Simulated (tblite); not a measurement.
Species: C3H3N3SeSi.
Atom-mapped SMILES: `[N:1]#[C:2][c:3]1[n:4][se:5][n:6][c:7]1[SiH3:8]` (hydrogens: H9, H10, H11 on Si8)

Computed with GFN2-xTB (tblite), gas phase: L-BFGS steps from a force-field or distance-geometry start until the largest atomic force falls under 0.01 eV/Å.

At the end of the run (lengths in Å): Se5–N6 1.776, C3–C7 1.432, C2–C3 1.409, N1≡C2 1.146, N6–C7 1.305, N4–Se5 1.750, C7–Si8 1.891, N4–Se5–N6 91.2°, C3–C7–Si8 126.0°, C3–N4–Se5 109.5°, N6–C7–Si8 120.5°.

Question: These geometries were met on the way; a selection of coordinates is given. Order them by energy above the end point, lowest first.
A. Se5–N6 1.884, C3–C7 1.453, C2–C3 1.452, N1≡C2 1.103, N6–C7 1.277, N4–Se5 1.751, C7–Si8 1.874, N4–Se5–N6 86.8°, C3–C7–Si8 120.7°, C3–N4–Se5 114.7°, N6–C7–Si8 124.5°
B. Se5–N6 1.802, C3–C7 1.432, C2–C3 1.424, N1≡C2 1.144, N6–C7 1.303, N4–Se5 1.747, C7–Si8 1.898, N4–Se5–N6 90.6°, C3–C7–Si8 121.3°, C3–N4–Se5 110.7°, N6–C7–Si8 124.2°
C. Se5–N6 1.826, C3–C7 1.452, C2–C3 1.421, N1≡C2 1.157, N6–C7 1.305, N4–Se5 1.745, C7–Si8 1.887, N4–Se5–N6 89.6°, C3–C7–Si8 121.5°, C3–N4–Se5 112.3°, N6–C7–Si8 124.5°
D. Se5–N6 1.931, C3–C7 1.345, C2–C3 1.480, N1≡C2 1.173, N6–C7 1.323, N4–Se5 1.776, C7–Si8 1.871, N4–Se5–N6 84.7°, C3–C7–Si8 124.4°, C3–N4–Se5 113.9°, N6–C7–Si8 120.6°
E. Se5–N6 1.771, C3–C7 1.433, C2–C3 1.412, N1≡C2 1.147, N6–C7 1.307, N4–Se5 1.751, C7–Si8 1.893, N4–Se5–N6 91.5°, C3–C7–Si8 121.8°, C3–N4–Se5 109.2°, N6–C7–Si8 124.6°

Answer: E (0.020 eV), B (0.038 eV), C (0.073 eV), A (0.336 eV), D (0.548 eV).

```csv
step,E above end (eV),"rms distance from the end, all atoms (Å)",largest force (eV/Å),rms shift of all bonds from the end (Å)
6,0.020,0.070,0.215,0.002
4,0.038,0.074,0.812,0.010
3,0.073,0.076,1.402,0.017
1,0.336,0.084,7.632,0.039
0,0.548,0.093,4.248,0.060
```

Rows stand in the order of the answer.

Run time: the GFN2-xTB geometry optimisation behind this (11 atoms in its input) took 0.28 s of wall time on one thread of Arm Neoverse V1, with a peak memory of 0.18 GiB. The host was shared with other jobs, which can slow a run.
